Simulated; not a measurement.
Ideal-gas functions of C₂H₅OSi, SMILES `[CH]=C[SiH2]O` radical at 800 K and 1 bar, from a frequency run at PBE0-D4/def2-TZVP.

Molar mass 73.15 g/mol, point group C1 (symmetry number 1), electronic degeneracy 2, moments of inertia 30.649, 149.783, 161.121 u Å². Harmonic wavenumbers (cm⁻¹, unscaled): 81, 207, 236, 295, 532, 620, 668, 740, 839, 854, 863, 906, 915, 956, 1147, 1653, 2223, 2245, 3025, 3232, 3921.

Use S(trans) = R[1.5 ln M + 2.5 ln T − 1.1517]; rotational temperatures θ = 24.2544 K / I; S(rot) = R[ln(√π/σ · √(T³/θAθBθC)) + 1.5]; for each mode x = 1.438777 ν̃/T, S = R[x/(eˣ − 1) − ln(1 − e⁻ˣ)] and H = RT x/(eˣ − 1); 1 cm⁻¹ = 0.0119627 kJ/mol; R = 8.31446 J/(mol·K).

By hand: the entropy, in J/(mol·K).

Translation 182.9. Rotation: θ = 0.7914, 0.1619, 0.1505 K, giving 117.0. Vibration, mode by mode: 24.34, 16.58, 15.50, 13.68, 8.99, 7.83, 7.27, 6.53, 5.64, 5.52, 5.45, 5.12, 5.05, 4.76, 3.63, 1.77, 0.78, 0.75, 0.23, 0.17, 0.06, in all 139.6. Electronic 5.8. Sum 445.3 J/(mol·K).

By hand: H − E and G − E in kJ/mol, counted from the electronic energy.

Zero-point energy ½ × 26158 × 0.0119627 = 156.5; thermal vibration 56.8; translation, rotation and pV give 4 RT = 26.6. H − E = 239.9 kJ/mol, and G − E = 239.9 − 800 × 445.3/1000 = -116.3 kJ/mol.

Vibration gives 31 % of the entropy, 24.3 J/(mol·K) of it from the mode under 150 cm⁻¹: soft modes count most, and the harmonic formula is weakest for them. The sum counts one conformer and one mirror image; others add a mixing term.

Wall times of runs on this molecule (9 atoms): PBE0-D4/def2-TZVP relaxation, 50 s; PBE0-D4/def2-TZVP vibrational analysis, 1.9 min. They ran on 2 threads of AMD EPYC 7R13. The hosts were shared, so the times are rough. The program was a development build.
